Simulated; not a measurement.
A set of 12 reactions (redistribution), with CCSD(T)/CBS values in kJ/mol:

```tsv
reaction	ΔE
`[BH2][GeH2][SiH2][SiH3]` + `[SiH3][InH2]` → `[BH2][GeH2][SiH3]` + `[SiH3][SiH2][InH2]`	-4.3
`[OH][SbH][SiH3]` + `CCBSC` → `CCBS[SiH3]` + `[CH3][SbH][OH]`	-62.7
`CC([SiH3])[TeH]` + `FC(F)(F)[SeH]` → `FC(F)(F)[SiH3]` + `CC([SeH])[TeH]`	6.4
`CC([SiH3])[TeH]` + `C[BH][InH2]` → `[InH2][BH][TeH]` + `CC(C)[SiH3]`	-76.9
`C[B]([AlH2])[GeH3]` + `[NH2][GeH3]` → `C[BH][AlH2]` + `[GeH3][NH][GeH3]`	-2.7
`O[B-]1(Cl)OC(C(F)(F)F)=CC(C(F)(F)F)=[O+]1` + `[F][Al]([SH])[Cl]` → `OB(S)Cl` + `FC(F)(F)C1=CC(C(F)(F)F)=[O+][Al-]([F])([Cl])[O]1`	-99.4
`[CH3][Al]([SH])[SH]` + `N[SiH2][SiH3]` → `[CH3][Al]([NH2])[SH]` + `[SiH3][SiH2]S`	7.5
`[F][Zn][GaH2]` + `CBCBr` → `CB[CH2][GaH2]` + `[F][Zn][Br]`	-148.7
`[CH3][Al]([SH])[SH]` + `CCB(O)O` → `[OH][Al]([SH])[SH]` + `CCB(C)O`	-0.5
`O[SiH](F)O[SiH2]F` + `C[SiH2]Br` → `O[SiH](F)[SiH2]Br` + `CO[SiH2]F`	254.2
`[NH2][Ta]([NH2])([OH])=[S]` + `[NH]=[Ta]([NH2])([OH])[OH]` → `[NH2][Ta]([OH])([OH])=[S]` + `[NH]=[Ta]([NH2])([NH2])[OH]`	1.9
`[CH3][Al]([OH])[Br]` + `[SiH3]OCS[SiH3]` → `[OH][Al]([Br])[O][SiH3]` + `CCS[SiH3]`	-196.1
```

Computed with an electronic-structure code on PBE0-D4/def2-TZVP structures; ΔE is electronic, products minus reactants. CCSD(T)/CBS is the MP2 limit (def2-TZVPP, def2-QZVPP) plus CCSD(T) − MP2 in def2-TZVPP, frozen cores. This one scheme is used for every species. Functionals use def2-TZVPP. B3LYP here is the variant with VWN-RPA as its local correlation; programs differ in this. Elements past krypton have def2 core potentials. For Br, Ga, Ge, In, Sb, Se, Ta, Te outer-core shells are correlated without core-valence functions, which leaves a few kJ/mol of doubt a bond. Scalar relativity is left out up to krypton. Each species was taken in one conformer, which may not be the lowest. Close contacts that the SMILES don't draw, and that count in the energies: Br···B 2.47 Å in `CBCBr`.

Give the mean, mean absolute and largest difference (level minus CCSD(T)/CBS, kJ/mol) for: PBE-D4, ωB97X-V, ωB97M-V, B2PLYP, PBE, PBE0, B3LYP, HF/def2-TZVPP, MP2/def2-TZVPP, SCS-MP2/def2-TZVPP, CCSD/def2-TZVPP, CCSD(T)/def2-TZVPP, MP2/def2-QZVPP, SCS-MP2/def2-QZVPP. (Best estimate.)

Computed: 
```csv
level,mean,mean absolute,largest
PBE-D4,5.1,11.4,-35.3
ωB97X-V,1.1,4.1,-12.4
ωB97M-V,3.3,3.8,10.9
B2PLYP,0.3,2.5,11.0
PBE,4.7,11.1,-34.1
PBE0,3.1,7.0,-19.2
B3LYP,1.6,5.2,19.3
HF/def2-TZVPP,-4.3,8.5,-22.5
MP2/def2-TZVPP,-0.6,3.1,11.2
SCS-MP2/def2-TZVPP,-1.6,3.5,-12.5
CCSD/def2-TZVPP,-0.4,1.8,-5.6
CCSD(T)/def2-TZVPP,0.3,1.9,6.0
MP2/def2-QZVPP,-1.0,3.5,12.9
SCS-MP2/def2-QZVPP,-2.0,4.1,-11.1
```

The largest T1 diagnostic in the set is 0.020, for `[NH2][Ta]([OH])([OH])=[S]` (customary mark 0.02).

CCSD(T)/CBS is a level of theory with its own doubt, and the functionals carry their triple-zeta basis error, so these figures describe this set and don't rank the functionals.

Wall times of runs on species here (3 to 18 atoms): PBE-D4/def2-TZVPP single point (46 runs), 1.1 to 8.5 s each on 2 to 11 threads, plus one NVIDIA H100 GPU for 2 of the runs; B97M-V/def2-TZVPP single point (39 runs), 2.8 to 18 s each on 2 to 11 threads, plus one NVIDIA H100 GPU for 2 of the runs; wB97M-V/def2-TZVPP single point (46 runs), 3.6 to 26 s each on 2 to 11 threads, plus one NVIDIA H100 GPU for 2 of the runs; MP2/def2-QZVPP single point (40 runs), 6 to 38 s each on 2 to 11 threads, plus one NVIDIA H100 GPU for 4 of the runs; PBE0-D4/def2-TZVP relaxation (46 runs), 6 s to 3.3 min each on 2 to 11 threads, plus one NVIDIA H100 GPU for 5 of the runs; PBE0-D4/def2-TZVP vibrational analysis (36 runs), 23 s to 6.6 min each on 2 to 4 threads, plus one NVIDIA H100 GPU for 2 of the runs. They ran on various AMD EPYC, Arm Neoverse and Intel Xeon processors (where recorded). Some hosts and some GPUs were shared, and the program was a development build.
